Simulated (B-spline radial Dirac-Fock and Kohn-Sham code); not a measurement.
**X-ray scattering factor of Dy³⁹⁺**

System: dysprosium as Dy³⁹⁺ in the configuration [Ar] 3d9.

Method: Dirac-Fock densities. Computed with a B-spline atomic structure program. f₀ is the Fourier transform of the spherical electron density, S the Waller-Hartree incoherent function, and s = sin θ/λ. The electron scattering factor follows from the Mott-Bethe formula f_e = 0.023934 Å⁻¹·(Z − f₀)/s².

```csv
s (Å⁻¹),f₀,S,f_e (Å)
0,27.000,0.000,–
0.07,26.965,0.030,190.666
0.08,26.954,0.039,146.019
0.1,26.929,0.060,93.514
0.13,26.879,0.102,55.403
0.16,26.818,0.154,36.633
0.19,26.743,0.217,26.027
0.24,26.592,0.344,16.375
0.3,26.366,0.534,10.540
0.37,26.044,0.803,6.985
0.45,25.602,1.171,4.775
0.56,24.877,1.769,3.139
0.7,23.784,2.662,2.062
0.86,22.349,3.815,1.413
1.07,20.273,5.452,0.956
1.32,17.699,7.442,0.663
1.63,14.648,9.780,0.463
2.02,11.404,12.337,0.320
2.49,8.609,14.814,0.222
3.09,6.538,17.217,0.149
3.82,5.278,19.386,0.100
4.72,4.331,21.337,0.066
5.84,3.332,23.006,0.044
```

f₀ starts at the number of electrons, 27, and has fallen to half at s ≈ 1.77 Å⁻¹. The sum of ⟨r²⟩ over the electrons is 0.9714 bohr². For an ion f_e diverges as s goes to zero, because of the net charge.
